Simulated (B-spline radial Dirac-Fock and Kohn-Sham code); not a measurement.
# Magnetic form factor of the 5f shell of Np

System: atomic neptunium in the configuration [Rn] 5f4 6d3 (an excited configuration).

The run's input, task.json:

```json
{"items": [{
  "Z": 93,
  "q": 0,
  "cfg": [[1, 0, 2], [2, 0, 2], [2, 1, 6], [3, 0, 2], [3, 1, 6], [3, 2, 10], [4, 0, 2], [4, 1, 6], [4, 2, 10], [4, 3, 14], [5, 0, 2], [5, 1, 6], [5, 2, 10], [5, 3, 4], [6, 0, 2], [6, 1, 6], [6, 2, 3]],
  "A": 237,
  "rrms": 5.7436,
  "do": ["scatter"],
  "s": [0.0, 0.05, 0.1, 0.15, 0.2, 0.25, 0.3, 0.35, 0.4, 0.45, 0.5, 0.6, 0.7, 0.8, 0.9, 1.0, 1.1, 1.2, 1.4, 1.6, 1.8, 2.0, 2.5, 3.0, 3.5, 4.0, 5.0, 6.0],
  "pz": [0, 0.1, 0.14, 0.21, 0.3, 0.43, 0.62, 0.89, 1.3, 1.8, 2.7, 3.8, 5.5, 7.9, 11.0, 16.0, 24.0, 34.0, 49.0, 71.0, 100.0],
  "hv_scatter": [1000, 5000, 8047.8, 10000, 20000, 50000, 500000, 1000000]
}]}
```

Run with: `python xray_run.py task.json out`

Method: relativistic Hartree-Fock (Dirac-Fock) wave functions, averaged over the configuration. Computed with a radial finite-basis atomic code. ⟨j_K⟩ is the integral of the 5f radial density with the spherical Bessel function j_K(4πsr), s = sin θ/λ.

| s (Å⁻¹) | ⟨j0⟩ | ⟨j2⟩ | ⟨j4⟩ | ⟨j6⟩ |
| --- | --- | --- | --- | --- |
| 0 | 1.0000 | 0.0000 | 0.0000 | 0.0000 |
| 0.05 | 0.9568 | 0.0170 | 0.0002 | 0.0000 |
| 0.1 | 0.8418 | 0.0601 | 0.0023 | 0.0001 |
| 0.15 | 0.6875 | 0.1119 | 0.0088 | 0.0007 |
| 0.2 | 0.5255 | 0.1577 | 0.0204 | 0.0024 |
| 0.25 | 0.3771 | 0.1894 | 0.0357 | 0.0057 |
| 0.3 | 0.2529 | 0.2052 | 0.0524 | 0.0107 |
| 0.35 | 0.1559 | 0.2065 | 0.0684 | 0.0171 |
| 0.4 | 0.0847 | 0.1965 | 0.0821 | 0.0244 |
| 0.45 | 0.0357 | 0.1790 | 0.0925 | 0.0320 |
| 0.5 | 0.0045 | 0.1569 | 0.0993 | 0.0394 |
| 0.6 | -0.0212 | 0.1094 | 0.1027 | 0.0520 |
| 0.7 | -0.0196 | 0.0672 | 0.0952 | 0.0602 |
| 0.8 | -0.0082 | 0.0354 | 0.0812 | 0.0634 |
| 0.9 | 0.0042 | 0.0145 | 0.0648 | 0.0623 |
| 1 | 0.0136 | 0.0025 | 0.0485 | 0.0579 |
| 1.1 | 0.0192 | -0.0029 | 0.0342 | 0.0514 |
| 1.2 | 0.0213 | -0.0041 | 0.0224 | 0.0439 |
| 1.4 | 0.0189 | -0.0004 | 0.0071 | 0.0287 |
| 1.6 | 0.0128 | 0.0048 | 0.0003 | 0.0163 |

Radial moments of the shell: ⟨r²⟩ = 2.420, ⟨r⁴⟩ = 14.08, ⟨r⁶⟩ = 192.8 in powers of bohr.
